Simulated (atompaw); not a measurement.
**radon (Rn) PAW (atompaw): all-electron and pseudo phase curves**

Rn (Z = 86), PAW, made with atompaw 4.2.0.5 (PBE, scalar-relativistic). Core [Xe] 4f14 5d10, reference 6s2 6p5 (charge +1). Waves: 6s (bound); 6s channel at -0.65 Ry; 6p (bound); 6p channel at 0.9 Ry; 6d channel at 0.3 Ry; 6d channel at 2.5 Ry. Local part: troulliermartins scheme with l = 3 at 1 Ry, radius 1.55 bohr. Core correction: smooth core density matched at 1.70 bohr. Augmentation charge: besselshape compensation charge, radius 1.70 bohr; PAW radius 2.10 bohr; waves and projectors: bloechl.

The phase is arctan(r·u′/u) with u = r·R(r), unwrapped; energies in Ry, scanned from -4 to 5 Ry. A pole is an energy at which the radial function vanishes at the test radius. The pseudo phase is shifted by a multiple of π to meet the all-electron one at the reference energy, and phase errors are pseudo minus all-electron; the curves can meet again beyond the range given. Levels narrower than the energy grid can be missing from the lists of poles.

```csv
channel,radius (bohr),reference energy (Ry),"poles, all-electron","poles, pseudo",unbroken range about the reference energy with phases within 0.05 rad,phase error 1 Ry above the reference energy (rad)
s,2.10,-2.26,0.03,0.03,below 4.7,+0.000
p,2.10,-1.17,2.73,"-3.40, 2.75",above -3.2,+0.000
d,2.10,0.30,-3.86,-2.76,above -2.3,+0.001
```

Note: ghost states, extra bound levels that the all-electron valence spectrum of the same l lacks: s at -61.4 eV, p at -46.7 eV, d at -39.5 eV. A true bound ghost makes a file unfit for plane-wave use.

Phases in the d channel:

```tsv
E (Ry)	all-electron	pseudo
-4.00	-1.455	1.275
-3.52	-1.687	1.203
-3.04	-1.754	0.344
-2.56	-1.796	-1.705
-2.08	-1.834	-1.807
-1.60	-1.874	-1.864
-1.12	-1.922	-1.918
-0.64	-1.985	-1.984
-0.16	-2.075	-2.075
0.32	-2.217	-2.217
0.80	-2.462	-2.462
1.28	-2.907	-2.906
1.76	-3.519	-3.518
2.24	-3.985	-3.985
2.72	-4.243	-4.243
3.20	-4.391	-4.390
3.68	-4.483	-4.482
4.16	-4.546	-4.545
4.64	-4.593	-4.590
```

Time and hardware: the atompaw run behind this took 7.2 s on one thread (processor not recorded).
